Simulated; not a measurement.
`BB[SiH2]F` + `CC=N` → `BN=CC` + `B[SiH2]F` at 400 K and 1 bar (cleavage of the B–B bond).

Calculated with an electronic-structure code (gas phase, PBE0-D4/def2-TZVP geometries, no zero-point term in ΔE). CCSD(T)/CBS is the MP2 limit (def2-TZVPP, def2-QZVPP) plus CCSD(T) − MP2 in def2-TZVPP, frozen cores. One conformer a species, not always the lowest.

| species | CCSD(T)/CBS energy (Eh) | H − E (kJ/mol) | S (J/(mol·K)) |
| --- | --- | --- | --- |
| `BB[SiH2]F` | -441.46272 | 165.1 | 360.1 |
| `CC=N` | -133.79309 | 199.7 | 281.6 |
| `BN=CC` | -159.20986 | 235.3 | 322.8 |
| `B[SiH2]F` | -416.08532 | 126.8 | 313.4 |

H − E and S are ideal-gas, rigid-rotor, harmonic terms from PBE0-D4/def2-TZVP, for one conformer and one mirror image of each species. 1 Eh = 2625.50 kJ/mol, R = 8.31446 J/(mol·K).

**Question.** By hand: ΔE, ΔH, ΔS and ΔG.

**Answer.** ΔE = (-159.20986) + (-416.08532) − (-441.46272) − (-133.79309) = -0.03937 Eh = -103.4 kJ/mol. Δ(H − E) = 235.3 + 126.8 − 165.1 − 199.7 = -2.7, so ΔH = -106.1 kJ/mol. ΔS = 322.8 + 313.4 − 360.1 − 281.6 = -5.5 J/(mol·K). ΔG = -106.1 − 400 × (-5.5)/1000 = -103.9 kJ/mol.

**Question.** By hand: the equilibrium constant, and the temperature at which ΔG would vanish if ΔH and ΔS stayed fixed.

**Answer.** log₁₀ K = −ΔG/(RT ln 10) = 13.6. ΔG = 0 at ΔH/ΔS = 19291 K, far beyond where these terms or the molecules hold.

The number of gas molecules stays the same, so ΔS is small and ΔH decides. A doubt of 5 kJ/mol in ΔE shifts log₁₀ K by 0.7 here. Other conformers and mirror images would add mixing entropy, several J/(mol·K) or more a flexible species. These are equilibria of isolated gas molecules and say nothing of rates. Largest T1 diagnostic: 0.015 (customary marks: 0.02 for closed shells, 0.045 for open ones).

Wall-clock times of runs on species here (7 to 10 atoms): PBE0-D4/def2-TZVPP single point (4 runs), 1.1 to 3.3 s each; MP2/def2-QZVPP single point (4 runs), 6.5 to 23 s each; PBE0-D4/def2-TZVP relaxation (4 runs), 6.5 to 35 s each; CCSD(T)/def2-TZVPP single point (4 runs), 11 to 72 s each; PBE0-D4/def2-TZVP vibrational analysis (4 runs), 29 s to 1.8 min each. They ran on 2 threads of various Arm Neoverse and Intel Xeon processors (where recorded). Some hosts were shared, and the program was a development build.
